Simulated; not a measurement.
Reaction (cleavage of the Si–Si bond): `N=C=C[SiH2][SiH3]` + `[OH][Al]([F])[Cl]` → `[F][Al]([Cl])[O][SiH3]` + `N=C=C[SiH3]`

Isolated molecules relaxed with PBE0-D4/def2-TZVP; ΔE leaves out vibrations. CBS: MP2 limit from def2 TZ/QZ plus the TZ coupled-cluster correction, frozen cores. This one scheme is used for every species. DFT in def2-TZVPP. Each species was taken in one conformer, which may not be the lowest.

(1) Is it downhill or uphill in electronic energy at CCSD(T)/CBS, and by how much? (Estimate.)

(2) What do these levels give: revPBE-D4, BHLYP-D4, r2SCANh, LC-ωPBE, RPA@PBE/def2-TZVPP, HF/def2-QZVPP? (Best estimate.)

Largest T1 diagnostic among the species: 0.015.

## Answers

(1) Computed: Downhill: ΔE = -106.0 kJ/mol.

(2) Computed: revPBE-D4 -76.8, BHLYP-D4 -119.4, r2SCANh -100.8, LC-ωPBE -98.7, RPA@PBE/def2-TZVPP -109.1, HF/def2-QZVPP -142.1 kJ/mol.

Leaving LDA and LC-ωPBE aside and taking each functional with its dispersion term where it has one, the values spread over 42.6 kJ/mol, from BHLYP-D4 to revPBE-D4. From r2SCAN to r2SCAN0 (25 % exact exchange), in def2-TZVPP and without D4, ΔE moves by −4.7 kJ/mol.

Wall-clock times of runs on species here (5 to 12 atoms): revPBE-D4/def2-TZVPP single point (4 runs), 1.1 to 2.3 s each; PBE0-D4/def2-TZVP vibrational analysis (4 runs), 35 s to 2 min each. They ran on 2 to 4 threads of various AMD EPYC, Arm Neoverse and Intel Xeon processors. The hosts were shared with other jobs. The program was a development build.
